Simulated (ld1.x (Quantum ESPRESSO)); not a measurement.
**LDA (PZ) TM dataset for Ni (Z = 28), fully relativistic all-electron reference.**

- Element: Ni
- Generator: ld1.x (Quantum ESPRESSO) 7.5
- Type: norm-conserving Troullier–Martins (Kleinman–Bylander form)
- Functional: LDA (PZ)
- Relativity: fully relativistic
- Frozen core: [Ne]
- Valence charge: 18
- Reference configuration: 3s2 3p6 3d8 4s1.5 4p0.5
- Partial waves: 3s (bound): rc 0.70 bohr; 3p (bound): rc 0.80 bohr; 3d (bound): rc 1.60 bohr
- Local potential: the d channel
- Core correction: a·sin(br)/r model core, default radius (core density twice the valence density)

Open shells are filled in proportion to 2j + 1 (rel_dist='average').

Occupied shells without a wave of their own: 4p, 4s. They enter only through the test configuration that unscreens the potential, and ld1.x also counts them in the model core charge.

All-electron outer shells of the reference configuration (LDA (PZ), scalar-relativistic, ld1.x):

| shell | level (eV) | outermost node (bohr) | outermost maximum (bohr) |
| --- | --- | --- | --- |
| 2s | -980.82 | 0.07 | 0.21 |
| 2p | -845.15 | – | 0.16 |
| 3s | -111.53 | 0.30 | 0.64 |
| 3p | -72.29 | 0.27 | 0.65 |
| 3d | -10.14 | – | 0.63 |
| 4s | -6.53 | 0.92 | 2.21 |
| 4p | -1.85 | 1.00 | 3.06 |

Task: Estimate the cutoffs (Ry, on a coarse ladder) from which the occupation-weighted sum of valence levels, in a spherical-Bessel basis at the reference potential, stays within 10 and 1 mRy of its value at 400 Ry.

Result: 260 Ry and over 300 Ry.

Task: What does a ghost test show?

Result: No extra level below or beside the all-electron valence levels (s, p1/2, p3/2, d3/2, d5/2, f tested).

Task: Which valence shell sets the plane-wave cutoff?

Result: 3s: its level needs 300 Ry to come within 1 mRy, against 230 Ry for 4s.

Task: Tests: 3s2 3p6 3d8 4s2 4p0; 3s2 3p6 3d8 4s1 4p0; 3s2 3p6 3d8 4s0 4p0; 3s1 3p6 3d8 4s2 4p0; 3s2 3p6 3d8.5 4s1.5 4p0; 3s2 3p6 3d7 4s2 4p0; 3s2 3p6 3d8 4s0 4p2. Which has the largest error in its energy relative to the reference configuration, and how large is it?

Result: 3s2 3p6 3d8 4s0 4p0, with +960 meV (all-electron minus pseudo) on +24.96 eV.

ld1.x takes every shell without a wave as core, so the model core holds the 4p, 4s electrons as well and exchange and correlation see them twice. This cancels in the reference configuration, but the file is broken for other ones, and its errors say nothing about a proper core correction.

Run time: the calculation behind this took 3.3 s on one thread (processor not recorded).
